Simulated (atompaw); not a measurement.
# PBEsol PAW (atompaw) dataset for cerium, scalar-relativistic all-electron reference.

```
Element                 : Ce
Generator               : atompaw 4.2.0.5
Type                    : PAW
Functional              : PBEsol
Relativity              : scalar-relativistic
Frozen core             : [Kr] 4d10 4f1
Valence charge          : 11
Reference configuration : 5s2 5p6 5d1 6s2 6p0
Partial waves           : 5s (bound): rc 2.10 bohr; 6s (bound): rc 2.45 bohr; 5p (bound): rc 1.95 bohr; 6p (bound, empty): rc 2.75 bohr; 5d (bound): rc 3.00 bohr; 5d channel at 2.15 Ry: rc 3.00 bohr
Local potential         : troulliermartins scheme with l = 3 at 0 Ry, radius 2.95 bohr
Core correction         : smooth core density matched at 2.50 bohr
Augmentation charge     : sinc compensation charge, radius 2.45 bohr; PAW radius 3.00 bohr; waves and projectors: modrrkj vanderbiltortho
```

Q: Estimate the cutoffs (Ry, on a coarse ladder) from which the occupation-weighted sum of valence levels, in a spherical-Bessel basis at the reference potential, stays within 10 and 1 mRy of its value at 400 Ry.

A: 15 Ry and 21 Ry.

Q: Does the potential have ghost states?

A: Ghost state, extra bound levels that the all-electron valence spectrum of the same l lacks: s at -148.7 eV. A true bound ghost makes a file unfit for plane-wave use. The logarithmic derivative shows an extra or strongly shifted pseudo pole above the reference energy (p near 0.48 Ry).

Q: Is the overlap operator S = 1 + Σ q|β⟩⟨β| positive definite (Bessel basis up to 400 Ry)?

A: Yes: its lowest eigenvalue is 0.22 (s channel).

Q: Which valence shell sets the plane-wave cutoff?

A: 5p: its level needs 15 Ry to come within 1 mRy, against 12 Ry for 5d.

Timing: the atompaw run behind this took 13 s of wall time on one thread (processor not recorded).
